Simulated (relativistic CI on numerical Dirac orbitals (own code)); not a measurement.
**Energy levels of Ac54+**

Method of calculation: Dirac-Coulomb-Breit CI, separate exchange-only KLI orbitals for each configuration, model QED (radiative potential, 1s self-energy scaled to tabulated hydrogen-like ionisation energies), unscaled Slater integrals (own radial code, finite nucleus).

CI space (outside the closed core [Ar] 3d10): 4s²4p⁵, 4s4p⁶, 4s²4p⁴4d, 4s²4p⁴4f, 4s4p⁵4d, 4s4p⁵4f, 4s²4p³4d4f, 4p⁶4d, 4s4p⁴4d², 4p⁶4f, 4s4p⁴4f², 4p⁵4d4f, 4s²4p⁴5s, 4s²4p³4f5s, 4s²4p⁴5p, 4p⁶5s, 4s4p⁴4d5s, 4s²4p⁴5d, 4s4p⁵5s, 4s²4p⁴5f, 4s4p⁵5p, 4s²4p⁴5g, 4p⁵4f5s, 4s4p⁵5d, 4s4p⁵5f, 4s²4p⁴6s, 4s4p⁵5g, 4s²4p³4d², 4s²4p²4d³, 4s²4p²4d²4f, 4s4p³4d³, 4s4p³4d²4f, 4s²4p²4d²5s, 4p⁵4d², 4p⁴4d³, 4p⁴4d²4f, 4p⁴4d²5s, 4p⁵4d5s, 4p⁴4d4f5s, 4p⁴4d5s², 4s²4p³5s², 4s²4p²4d5s², 4s²4p²4f5s², 4s4p³4d5s², 4s4p³4f5s². Double excitations out of closed p, d and f shells are left out; levels of such configurations are missing from the list, as are those of other unlisted configurations, and high levels can miss mixing partners. These lack a partner that the ground configuration has and come out too high: 4s²4p⁴5p, 4s²4p⁴5d, 4s4p⁵5s, 4s²4p⁴5f, 4s4p⁵5p.

The lowest level is 4s²4p⁵ ²P°3/2, with 99 % of that term; Hund's rules for 4s²4p⁵ give ²P° with J = 3/2, in agreement.

| No. | Configuration | Term | J | E (Ry) | % | Landé g | Lifetime (s) | jj configuration (%) |
| --- | --- | --- | --- | --- | --- | --- | --- | --- |
| 1 | 4s²4p⁵ | ²P° | 3/2 | 0.0000 | 99 | 1.326 |  | 4p3/2^3 (99) |
| 2 | 4s²4p⁴4d | ⁴D | 3/2 | 14.9823 | 35 | 1.178 | 1.63e-10 | 4p3/2^2 4d3/2 (99) |
| 3 | 4s²4p⁴4d | ⁴D | 5/2 | 15.2847 | 37 | 1.177 | 9.84e-11 | 4p3/2^2 4d3/2 (96) |
| 4 | 4s²4p⁴4d | ⁴P | 1/2 | 15.3074 | 50 | 1.719 | 1.92e-11 | 4p3/2^2 4d3/2 (98) |
| 5 | 4s²4p⁴4d | ²F | 7/2 | 15.4555 | 36 | 1.107 | 6.60e-03 | 4p3/2^2 4d3/2 (99) |
| 6 | 4s²4p⁴4d | ²D | 3/2 | 16.2847 | 64 | 0.835 | 1.79e-10 | 4p3/2^2 4d3/2 (98) |
| 7 | 4s²4p⁵ | ²P° | 1/2 | 18.5752 | 99 | 0.654 | 5.92e-09 | 4p1/2 4p3/2^4 (99) |
| 8 | 4s²4p⁴4d | ²F | 7/2 | 18.8971 | 48 | 1.249 | 1.33e-06 | 4p3/2^2 4d5/2 (99) |
| 9 | 4s²4p⁴4d | ⁴F | 9/2 | 19.0015 | 68 | 1.255 | 1.52e-06 | 4p3/2^2 4d5/2 (99) |
| 10 | 4s²4p⁴4d | ²P | 1/2 | 19.3427 | 58 | 1.185 | 5.05e-12 | 4p3/2^2 4d5/2 (97) |
| 11 | 4s²4p⁴4d | ²D | 5/2 | 20.2671 | 55 | 1.209 | 4.54e-09 | 4p3/2^2 4d5/2 (99) |
| 12 | 4s²4p⁴4d | ²P | 3/2 | 20.7779 | 40 | 1.200 | 9.80e-13 | 4p3/2^2 4d5/2 (97) |
| 13 | 4s²4p⁴4d | ²D | 5/2 | 21.0991 | 56 | 1.179 | 6.84e-13 | 4p3/2^2 4d5/2 (95) |
| 14 | 4s4p⁶ | ²S | 1/2 | 29.6398 | 85 | 1.997 | 4.07e-13 | 4s (85) |
| 15 | 4s²4p³4d² | ⁴F° | 3/2 | 30.6664 | 28 | 0.884 | 2.58e-11 | 4p3/2 4d3/2^2 (99) |
| 16 | 4s²4p³4d² | ⁴D° | 1/2 | 30.9865 | 47 | 0.199 | 1.07e-11 | 4p3/2 4d3/2^2 (98) |
| 17 | 4s²4p³4d² | ⁴F° | 5/2 | 30.9872 | 24 | 0.985 | 1.96e-11 | 4p3/2 4d3/2^2 (96) |
| 18 | 4s²4p³4d² | ²G° | 7/2 | 31.0981 | 24 | 1.047 | 5.09e-11 | 4p3/2 4d3/2^2 (97) |
| 19 | 4s²4p³4d² | ²P° | 3/2 | 31.9764 | 20 | 1.393 | 2.44e-11 | 4p3/2 4d3/2^2 (95) |
| 20 | 4s²4p⁴4d | ⁴D | 1/2 | 33.0425 | 80 | 0.186 | 1.82e-11 | 4p1/2 4p3/2^3 4d3/2 (97) |
| 21 | 4s²4p⁴4d | ⁴F | 3/2 | 33.5350 | 33 | 0.932 | 8.59e-11 | 4p1/2 4p3/2^3 4d3/2 (97) |
| 22 | 4s²4p⁴4d | ⁴F | 5/2 | 33.8814 | 49 | 0.982 | 8.15e-12 | 4p1/2 4p3/2^3 4d3/2 (99) |
| 23 | 4s²4p⁴4d | ²G | 7/2 | 33.9803 | 59 | 1.002 | 1.15e-08 | 4p1/2 4p3/2^3 4d3/2 (99) |
| 24 | 4s²4p³4d² | ⁴G° | 9/2 | 34.5340 | 32 | 1.179 | 4.31e-11 | 4p3/2 4d3/2 4d5/2 (99) |
| 25 | 4s²4p³4d² | ²F° | 7/2 | 34.6659 | 23 | 1.194 | 1.42e-11 | 4p3/2 4d3/2 4d5/2 (97) |
| 26 | 4s²4p³4d² | ⁴D° | 5/2 | 35.0793 | 26 | 1.420 | 2.83e-11 | 4p3/2 4d3/2 4d5/2 (98) |
| 27 | 4s²4p³4d² | ⁴D° | 3/2 | 35.1096 | 33 | 1.138 | 3.18e-12 | 4p3/2 4d3/2 4d5/2 (94) |
| 28 | 4s²4p³4d² | ⁴P° | 1/2 | 35.1120 | 44 | 1.681 | 3.33e-12 | 4p3/2 4d3/2 4d5/2 (96) |
| 29 | 4s²4p³4d² | ²F° | 5/2 | 35.1298 | 25 | 1.079 | 3.56e-12 | 4p3/2 4d3/2 4d5/2 (93) |
| 30 | 4s²4p³4d² | ²H° | 11/2 | 35.2429 | 37 | 1.154 | 4.59e-10 | 4p3/2 4d3/2 4d5/2 (96) |
| 31 | 4s²4p³4d² | ²F° | 7/2 | 35.3560 | 30 | 1.117 | 5.62e-12 | 4p3/2 4d3/2 4d5/2 (91) |
| 32 | 4s²4p⁴4d | ²D | 5/2 | 35.5807 | 48 | 1.129 | 1.74e-13 | 4p1/2 4p3/2^3 4d3/2 (97) |
| 33 | 4s²4p⁴4d | ²P | 3/2 | 35.6445 | 43 | 1.223 | 1.82e-13 | 4p1/2 4p3/2^3 4d3/2 (96) |
| 34 | 4s²4p⁴4d | ²S | 1/2 | 35.7401 | 32 | 1.756 | 1.17e-13 | 4p1/2 4p3/2^3 4d3/2 (88) |
| 35 | 4s²4p³4d² | ²G° | 9/2 | 35.7452 | 27 | 1.068 | 3.62e-12 | 4p3/2 4d3/2 4d5/2 (68) |
| 36 | 4s²4p³4d² | ²G° | 7/2 | 35.9137 | 18 | 1.117 | 1.42e-12 | 4p3/2 4d3/2 4d5/2 (84) |
| 37 | 4s²4p³4d² | ²D° | 5/2 | 36.1003 | 23 | 1.116 | 1.21e-12 | 4p3/2 4d3/2 4d5/2 (90) |
| 38 | 4s²4p³4d² | ²P° | 3/2 | 36.3032 | 23 | 1.205 | 9.83e-13 | 4p3/2 4d3/2 4d5/2 (94) |
| 39 | 4s²4p³4d² | ²F° | 5/2 | 36.5032 | 30 | 0.996 | 1.94e-12 | 4p3/2 4d3/2 4d5/2 (83) |
| 40 | 4s²4p³4d² | ⁴F° | 3/2 | 36.6243 | 24 | 1.094 | 1.31e-12 | 4p3/2 4d3/2 4d5/2 (90) |
| 41 | 4s²4p³4d² | ²P° | 1/2 | 36.8380 | 37 | 0.657 | 1.82e-12 | 4p3/2 4d3/2 4d5/2 (79) |
| 42 | 4s²4p⁴4d | ⁴D | 7/2 | 37.1676 | 45 | 1.300 | 6.30e-09 | 4p1/2 4p3/2^3 4d5/2 (99) |
| 43 | 4s²4p⁴4f | ²F° | 5/2 | 37.3452 | 40 | 0.994 | 1.45e-12 | 4p3/2^2 4f5/2 (90) |
| 44 | 4s²4p⁴4f | ²D° | 3/2 | 37.5401 | 37 | 0.878 | 1.39e-12 | 4p3/2^2 4f5/2 (87) |
| 45 | 4s²4p⁴4d | ²P | 3/2 | 37.5610 | 49 | 1.291 | 5.65e-11 | 4p1/2 4p3/2^3 4d5/2 (99) |

Energies count from the lowest computed level; ° marks odd parity; lifetimes are radiative, by E1, M1, E2, M2, E3 decay to levels of this space only. Filled j subshells are mostly left out of the jj labels.

The mean weight of the leading LS term, summed over parents, in these 45 levels is 43 %, and that of the leading jj configuration (from the same eigenvectors) 94 %, so jj coupling describes them better and the LS labels are nominal.

At this charge energies of transitions that change n are usually good to better than 1 %, and those within a shell (Δn = 0) to a few per cent.

LS names give the leading component of a level, which can be under half, so a name can repeat, a term be missing and a line seem to break the LS rules.

The calculation behind this took 13 s of wall time on one thread of Intel Xeon 6975P-C (Granite Rapids). The host was shared with other jobs, which can slow a run.
